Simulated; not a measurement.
Reactions of CH₄BFOS, SMILES `CSB(O)F`.

Isolated molecules relaxed with PBE0-D4/def2-TZVP; ΔE leaves out vibrations. CCSD(T)/CBS is the MP2 limit (def2-TZVPP, def2-QZVPP) plus CCSD(T) − MP2 in def2-TZVPP, frozen cores. This one scheme is used for every species. DFT in def2-TZVPP. For Br outer-core shells are correlated without core-valence functions, which leaves a few kJ/mol of doubt a bond. Scalar relativity is left out up to krypton. One conformer a species, not always the lowest.

| reaction | ωB97X-V (eV) |
| --- | --- |
| `CSB(O)F` + H₂ → `CSBO` + H–F | 1.26 |
| `CSB(O)F` → `OBC(F)S` | 2.87 |
| `CSB(O)F` + CH₃OH → `COB(O)F` + CH₃SH | -0.68 |
| `CSB(O)F` + HBr → `OB(F)Br` + CH₃SH | -0.07 |
| `CSB(O)F` + H–F → `CSB(F)F` + H₂O | -0.15 |
| `CSB(O)F` + CH₄ → `CSB(C)O` + H–F | 1.46 |
| `CSB(O)F` + NH₃ → `CSB(N)F` + H₂O | 0.24 |
| `CSB(O)F` → `COB(F)S` | 0.41 |
| `CSB(O)F` + HCl → `CSB(F)Cl` + H₂O | 0.47 |
| `CSB(O)F` + HCl → `CSB(O)Cl` + H–F | 0.55 |

**Question.** Give the CCSD(T)/CBS values in the same order. (Best estimate.)

**Answer.** The calculation gave: 1.19, 2.95, -0.68, -0.09, -0.12, 1.37, 0.21, 0.46, 0.43, 0.47 eV.

Largest T1 diagnostic: 0.013, for `OBC(F)S`.

Wall-clock times of runs on species here: PBE0-D4/def2-TZVP vibrational analysis (17 runs), 0.15 s to 3.5 min each. They ran on 2 to 4 threads of various AMD EPYC, Arm Neoverse and Intel Xeon processors (where recorded), plus one NVIDIA H100 GPU for one of the runs. Some shared hosts and GPUs; development build.
